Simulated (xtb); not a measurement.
CBrF$_{2}$, charge +1, singlet, geometry from GFN2-xTB (a state made from the parent by changing its charge).

Here is a job for xtb.
```
$ xtb mol.xyz --gfn 2 --chrg 1 --vipea --json

# file mol.xyz
4

F     -1.55699791    -1.01206517     0.07374414
C     -0.85015423     0.02709998     0.00640006
F     -1.49079797     1.10534875    -0.09839782
Br     0.92945966    -0.02863292     0.00524237
```

Problem. What is the computed vertical electron affinity (with the method's empirical shift) (GFN2-xTB (xtb))?

Solution. 8.78 eV

Problem. Predict the vertical ionisation energy (with the method's empirical shift) from GFN2-xTB.

Solution. 20.65 eV
